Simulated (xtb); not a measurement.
C₂H₁₀BN, charge +1, doublet, at a GFN2-xTB geometry (a state made from the parent by changing its charge; the spin is typed, not shown lowest); GFN2-xTB with ALPB(water) run with xtb 6.7.1.

This input is right and runs as meant.

xtb was given this input:
```
$ xtb mol.xyz --gfn 2 --chrg 1 --uhf 1 --alpb water --json

# file mol.xyz
14

B      1.27329381     0.22289074     0.81564376
H      1.85310772    -0.71809117     1.21289129
H      1.95873847     0.84540430     0.03884149
H      1.21768215     1.24384382     1.45714512
C     -0.02546032    -1.08672948    -0.87067591
N     -0.14078104    -0.15794898     0.27480478
C     -0.99920290     0.98803570    -0.08092066
H     -1.01248517    -1.40664584    -1.20433416
H      0.47539014    -0.58970878    -1.69931072
H      0.55094220    -1.96584426    -0.59151876
H     -0.61907518    -0.67330121     1.01956030
H     -1.97457455     0.64664234    -0.42664603
H     -0.53486279     1.56473490    -0.87874997
H     -1.14788538     1.63631765     0.77984863
```

It converges to -13.15027 Eh.

Edit:
```diff
-$ xtb mol.xyz --gfn 2 --chrg 1 --uhf 1 --alpb water --json
+$ xtb mol.xyz --gfn 2 --chrg 1 --uhf 1 --json
 # file mol.xyz
-14
+13
```

Problem. What happens when this is run?

Solution. The first line of the XYZ file counts one atom too few, so the last hydrogen is not read. The command has also lost --alpb water, so the run is in the gas phase. The run ends without an error, but with the wrong result: -12.44743 Eh against -13.15027 Eh for the correct input (441.0 kcal/mol). Most of the shift comes from the missing atom, but it also includes the loss of solvation (a term of -0.092 Eh in the correct run). Signs, with both changes acting: gap 0.04 eV in place of 10.16 eV; gradient norm 0.077 Eh/bohr in place of 0.005 Eh/bohr.

Edit:
```diff
-$ xtb mol.xyz --gfn 2 --chrg 1 --uhf 1 --alpb water --json
+$ xtb mol.xyz --gfn 3 --chrg 1 --uhf 1 --alpb water --json
```

Problem. Predict the outcome of the edited job.

Solution. --gfn 3 names no method. The program accepts it and gives the same energy as the correct input, -13.15027 Eh, so here the slip does no harm.

Edit:
```diff
-$ xtb mol.xyz --gfn 2 --chrg 1 --uhf 1 --alpb water --json
+$ xtb mol.xyz --gfn 2 --chrg 1 --uhf 1 --alpb water --gnf2 --json
```

Problem. What happens when this is run?

Solution. An option is misspelt. The program ignores the option; the run is otherwise unchanged.

Edit:
```diff
-H     -1.01248517    -1.40664584    -1.20433416
+H    -1,01248517   -1.40664584   -1.20433416
```

Problem. What happens when this is run?

Solution. A coordinate of atom 8 has a decimal comma. The run ends without an error and gives nearly the same energy, 66.2 µEh from the correct input's -13.15027 Eh.
